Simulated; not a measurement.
Reactions of `C[O][In]([CH3])[O]C`.

Isolated molecules relaxed with PBE0-D4/def2-TZVP; ΔE leaves out vibrations. CCSD(T)/CBS adds triple-zeta CCSD(T) − MP2 to the extrapolated MP2 energy (def2 sets, frozen cores). This one scheme is used for every species, atoms too. Functionals use def2-TZVPP. Open shells (•) are unrestricted, without spin–orbit coupling. Spin–orbit coupling would lower the free atoms: a little for C, O; strongly for In. Elements past krypton have def2 core potentials. Bonds to Ga, In are less sure, by a few kJ/mol each and by 10 to 20 or more in all where they break to atoms, as the def2 sets lack core-valence functions. Scalar relativity is left out up to krypton. Each species was taken in one conformer, which may not be the lowest.

```csv
reaction,r2SCAN-D4 (kJ/mol),HF/CBS(def2) (kJ/mol),PBE-D4 (kJ/mol)
`C[O][In]([CH3])[O]C` + `[SH][In]([SH])[Cl]` → `C[O][In]([CH3])[Cl]` + `C[O][In]([SH])[SH]`,-13,-7,-11
`C[O][In]([CH3])[O]C` + CH₃OH → `C[O][In]([O]C)[O]C` + CH₄,-29,-31,-24
`C[O][In]([CH3])[O]C` + H₂ → `C[O][InH][O]C` + CH₄,-43,-64,-38
`C[O][In]([CH3])[O]C` + `C[O][Ga]([F])[SH]` → `C[O][In]([O]C)[O]C` + `[CH3][Ga]([F])[SH]`,29,34,26
`C[O][In]([CH3])[O]C` + `[SiH3][SiH2]Cl` → `C[O][InH][CH3]` + `CO[SiH2][SiH2]Cl`,-54,-67,-47
`C[O][In]([CH3])[O]C` + H₂S → `C[O][In]([SH])[O]C` + CH₄,-107,-109,-102
`C[O][In]([CH3])[O]C` + `CC(C)[SiH]` → `C[O][In]([CH3])[CH](C)C` + `CO[SiH]`,-90,-109,-86
`C[O][In]([CH3])[O]C` + `O[SiH](F)[SiH2]S` → `C[O][In]([CH3])[SH]` + `CO[SiH2][SiH](O)F`,-86,-116,-75
`C[O][In]([CH3])[O]C` + `[SiH3][CH2][InH2]` → `C[O][InH][O]C` + `[CH3][InH][CH2][SiH3]`,3,7,4
`C[O][In]([CH3])[O]C` → 3 C• + 9 H• + In• + 2 O•,5401,3865,5490
```

(1) Give the CCSD(T)/CBS values in the same order. (An estimate is asked.)

Largest T1 diagnostic: 0.017, for `C[O][InH][O]C`.

Answers

(1) Computed: -11, -26, -35, 27, -49, -100, -100, -87, 4, 5416 kJ/mol.

Wall times of runs on species here (2 to 20 atoms): PBE-D4/def2-TZVPP single point (24 runs), 0.1 to 5.5 s each on 2 to 4 threads, plus one NVIDIA H100 GPU for 6 of the runs; PBE0-D4/def2-TZVP vibrational analysis (19 runs), 0.15 s to 5.5 min each on 2 to 4 threads, plus one NVIDIA H100 GPU for 5 of the runs. They ran on various AMD EPYC and Arm Neoverse processors (where recorded). Some hosts and some GPUs were shared, and the program was a development build.
